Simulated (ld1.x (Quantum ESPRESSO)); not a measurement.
# Scattering properties, PAW potential for einsteinium (Es)

* Element: Es (Z = 99)
* Generator: ld1.x (Quantum ESPRESSO) 7.5
* Type: PAW
* Functional: LDA (PZ)
* Relativity: scalar-relativistic
* Frozen core: [Xe] 4f14 5d10
* Valence charge: 21
* Reference configuration: 5f11 6s2 6p6 6d0 7s2 7p0
* Partial waves: 6s (bound): rcut 1.90, rcutus 2.00 bohr; 7s (bound): rcut 1.90, rcutus 2.00 bohr; 6p (bound): rcut 3.05, rcutus 3.20 bohr; 7p (bound, empty): rcut 3.05, rcutus 3.20 bohr; 6d (bound, empty): rcut 2.85, rcutus 3.35 bohr; 6d channel at 4.2 Ry: rcut 2.85, rcutus 3.35 bohr; 5f (bound): rcut 0.95, rcutus 1.05 bohr; 5f channel at 3 Ry: rcut 0.95, rcutus 1.05 bohr
* Local potential: all-electron potential smoothed inside 0.95 bohr (lloc = -1)
* Core correction: Bessel-smoothed model core, default radius (core density twice the valence density)
* Augmentation charge: BESSEL, radius 1.00 bohr

The phase is arctan(r·u′/u) with u = r·R(r), unwrapped; energies in Ry, scanned from -6 to 5 Ry. A pole is an energy at which the radial function vanishes at the test radius. The pseudo phase is shifted by a multiple of π to meet the all-electron one at the reference energy, and phase errors are pseudo minus all-electron; the curves can meet again beyond the range given. Levels narrower than the energy grid can be missing from the lists of poles. Where the grid stepped over a known ghost or core level, its pole and its step of π were put in at the level’s energy.

**Question.** For each channel, where are the poles, and over which energies does the pseudopotential scatter like the atom?

**Answer.**

```
channel  radius (bohr)  reference energy (Ry)  poles, all-electron      poles, pseudo  unbroken range about the reference energy with phases within 0.05 rad  phase error 1 Ry above the reference energy (rad)
      s           3.66                  -0.31                 0.67        -4.98, 0.67                                                            -5.0 to 2.6                                             +0.000
      p           3.66                  -0.07          -1.79, 1.89        -1.79, 1.68                                                              below 2.2                                             -0.025
      d           3.66                  -0.06           0.40, 3.82  -2.54, 0.40, 3.82                                                            -2.5 to 1.6                                             -0.005
      f           3.66                  -0.34          -0.33, 2.49        -0.33, 2.49                                                        the whole range                                             +0.000
```

Note: ghost states, extra bound levels that the all-electron valence spectrum of the same l lacks: s at -67.8 eV, d at -34.6 eV (p not tested). A true bound ghost makes a file unfit for plane-wave use. Its overlap operator is not positive definite in a basis up to 400 Ry (lowest eigenvalue p -1.53), so the file is unfit for use: the generalised eigenproblem breaks down once the basis is large enough, and its test numbers describe a broken file.

Phases in the f channel:

```tsv
E (Ry)	all-electron	pseudo
-6.00	1.463	1.463
-5.74	1.461	1.461
-5.48	1.459	1.459
-5.22	1.456	1.456
-4.96	1.454	1.454
-4.70	1.451	1.451
-4.44	1.448	1.448
-4.18	1.444	1.444
-3.92	1.440	1.440
-3.66	1.436	1.436
-3.40	1.432	1.432
-3.14	1.427	1.427
-2.88	1.422	1.422
-2.62	1.416	1.416
-2.36	1.409	1.409
-2.10	1.401	1.401
-1.84	1.392	1.392
-1.58	1.381	1.381
-1.32	1.367	1.367
-1.06	1.350	1.350
-0.80	1.327	1.327
-0.54	1.282	1.282
-0.28	-1.759	-1.758
-0.02	-1.873	-1.873
0.24	-1.948	-1.948
0.50	-2.064	-2.064
0.76	-2.305	-2.305
1.02	-2.938	-2.937
1.28	-3.899	-3.898
1.54	-4.339	-4.338
1.80	-4.519	-4.519
2.06	-4.616	-4.616
2.32	-4.680	-4.680
2.58	-4.729	-4.729
2.84	-4.773	-4.773
3.10	-4.818	-4.818
3.36	-4.873	-4.873
3.62	-4.953	-4.953
3.88	-5.102	-5.102
4.14	-5.510	-5.510
4.40	-6.709	-6.710
4.66	-7.384	-7.384
4.92	-7.589	-7.589
```

Timing: the calculation behind this took 2.3 s of wall time on one thread (processor not recorded).
